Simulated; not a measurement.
Results of a calculation; reference values are marked as such.
Fractional charge and spin in the 6s shell of berkelium: the spin-up occupation runs from 0 to 1 and the spin-down occupation from 0 to 1; the fullest corner is Bk2+, [Xe] 4f14 5d10 5f(up 4.5, down 4.5) 6p6 6s(up 1, down 1). Code: a radial shooting solver on a logarithmic mesh with Libxc functionals. Model: scalar-relativistic Kohn-Sham, PBE, spin-polarised, spherical densities, point nucleus. Energy (eV) minus the two flat planes that join the four corners (they meet along the diagonal where the two added fractions sum to one electron); zero is where a piecewise linear energy would lie.

down \ up,0,0.25,0.5,0.75,1
0,0.000,-1.328,-1.763,-1.317,0.000
0.25,-1.328,-1.711,-1.214,0.152,-1.247
0.5,-1.763,-1.214,0.203,-1.147,-1.653
0.75,-1.317,0.152,-1.147,-1.603,-1.232
1,0.000,-1.247,-1.653,-1.232,0.000

Corners above the fullest one (they belong to Bk3+ and the next ion): (up 1, down 0) 75.057 eV, (up 0, down 1) 75.057 eV, (up 0, down 0) 164.61 eV. With half an added electron in each spin the energy lies 0.203 eV from the planes, and with half an added electron in spin up alone -1.763 eV. The planes are only a guide here: the flat-plane condition holds for ground states with one frontier orbital, while this shell lies below other occupied shells, so the corners above the fullest one are inner-hole states and not the ground states of those ions.

Run times: 15 timed runs behind this took 0.4 to 0.41 s of wall time each (median 0.41 s), on one thread (processor not recorded).
